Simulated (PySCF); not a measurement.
Job file and geometry (Å, from GFN2-xTB) of an NMR shielding run on `InChI=1S/C5H10F2SSi/c1-5(6,7)9(8)4-2-3-4/h4,8-9H,2-3H2,1H3/t9-/m0/s1`, PySCF 2.14.0, density-fitted response routines, GIAO PBE0/pcSseg-1 NMR shielding, non-relativistic, gas phase; density fitting, a coarse starting grid and PySCF grid level 2 are the driver's defaults:

```
$ OMP_NUM_THREADS=1 python probes_run.py task.json out

{"job": {"kind": "nmr", "xc": "PBE0", "basis": "pcSseg-1"}, "charge": 0, "multiplicity": 1}
C     -3.046656    -0.227191     0.048654
C     -1.636117    -0.536665     0.498465
F     -1.474124    -0.119182     1.802600
F     -1.468122    -1.898716     0.563881
Si    -0.210116     0.219935    -0.582572
S     -0.292545     2.353043    -0.301839
C      1.410033    -0.544825    -0.018669
C      2.649042    -0.340732    -0.855107
C      2.544982     0.319195     0.473347
H     -3.763637    -0.640740     0.755547
H     -3.180247     0.849206    -0.012444
H     -3.211132    -0.668736    -0.929682
H     -0.548604     0.009407    -1.985558
H     -0.541958     2.314984     0.999824
H      1.326303    -1.515420     0.456547
H      3.324034    -1.174683    -0.971972
H      2.567417     0.276450    -1.737125
H      2.397523     1.388860     0.499063
H      3.144121    -0.054939     1.289579
```

Question: What does the program print?

Answer: 
```
coarse grid: 17056 points
cycle   1  E = -1083.0025748957  dE =  1.060e+00  |g| = 7.455e-01  |ddm| = 3.864e+00
cycle   2  E = -1082.9111642650  dE =  9.141e-02  |g| = 1.074e+00  |ddm| = 1.154e+00
cycle   3  E = -1083.1087784814  dE = -1.976e-01  |g| = 8.312e-02  |ddm| = 6.973e-01
cycle   4  E = -1083.1100606236  dE = -1.282e-03  |g| = 3.591e-02  |ddm| = 8.994e-02
cycle   5  E = -1083.1103333192  dE = -2.727e-04  |g| = 6.208e-03  |ddm| = 2.969e-02
cycle   6  E = -1083.1103412694  dE = -7.950e-06  |g| = 2.393e-03  |ddm| = 8.361e-03
final grid: 156640 points
cycle   7  E = -1083.1788767577  dE = -5.063e-05  |g| = 1.170e-02  |ddm| = 3.339e-02
cycle   8  E = -1083.1788562086  dE =  2.055e-05  |g| = 1.542e-02  |ddm| = 2.237e-02
cycle   9  E = -1083.1789082355  dE = -5.203e-05  |g| = 1.028e-03  |ddm| = 1.247e-02
cycle  10  E = -1083.1789084020  dE = -1.665e-07  |g| = 3.454e-04  |ddm| = 9.441e-04
cycle  11  E = -1083.1789084227  dE = -2.069e-08  |g| = 7.120e-05  |ddm| = 2.664e-04
cycle  12  E = -1083.1789084237  dE = -1.019e-09  |g| = 2.455e-05  |ddm| = 8.115e-05
cycle  13  E = -1083.1789084239  dE = -1.396e-10  |g| = 4.347e-06  |ddm| = 2.364e-05
converged SCF energy = -1083.1789084239

GIAO shielding tensors (ppm)
atom      isotropic    diamagn.    paramagn.     s11        s22        s33       span
  0 C      161.221     249.526     -88.306    144.958    151.075    187.630     42.672
  1 C       53.972     248.705    -194.733     33.792     53.693     74.430     40.638
  2 F      303.578     477.774    -174.196    191.776    329.066    389.892    198.116
  3 F      299.189     477.194    -178.005    184.332    317.856    395.378    211.047
  4 Si     350.783     881.480    -530.697    290.966    353.947    407.437    116.472
  5 S      766.023    1059.302    -293.280    678.400    709.715    909.953    231.553
  6 C      192.777     252.198     -59.421    159.894    183.259    235.178     75.284
  7 C      183.331     255.308     -71.977    157.146    179.061    213.787     56.640
  8 C      181.145     252.241     -71.096    149.940    179.539    213.955     64.015
  9 H       29.784      27.265       2.519     26.101     27.213     36.039      9.938
 10 H       29.843      29.396       0.447     24.782     30.627     34.121      9.338
 11 H       30.262      29.037       1.225     26.481     28.245     36.061      9.580
 12 H       27.030      30.765      -3.735     23.160     25.613     32.318      9.158
 13 H       31.254      32.534      -1.280     23.770     28.124     41.868     18.098
 14 H       31.525      33.014      -1.488     22.949     29.357     42.270     19.321
 15 H       30.899      30.350       0.548     24.742     26.083     41.871     17.129
 16 H       31.513      31.655      -0.141     24.923     29.636     39.980     15.058
 17 H       30.825      31.788      -0.963     23.798     29.620     39.057     15.259
 18 H       30.953      30.459       0.494     24.987     26.105     41.766     16.779
```

Question: Turn these shieldings into chemical shifts. Referencing at the same level of theory: ¹³C (186.93 ppm), ²⁹Si (349.16 ppm), ¹H (31.72 ppm) vs TMS; ¹⁹F (170.95 ppm) against CFCl3; CS2 for ³³S (503.73 ppm).

Answer: Averaging equivalent atoms: C 1: 133.0; C 0: 25.7; C 8: 5.8; C 7: 3.6; C 6: -5.9; F 3: -128.2; F 2: -132.6; Si 4: -1.6; S 5: -262; H 12: 4.69; H 9/10/11: 1.75; H 17: 0.89; H 15: 0.82; H 18: 0.76; H 13: 0.46; H 16: 0.20; H 14: 0.19 ppm. Unscaled 19F shifts against computed CFCl3 carry errors that often reach 10 to 50 ppm.

Size and cost of the density-fitted run: 217 basis functions, 55 s wall time on 1 thread of an Arm Neoverse V1, shared host; peak memory 1 GiB.
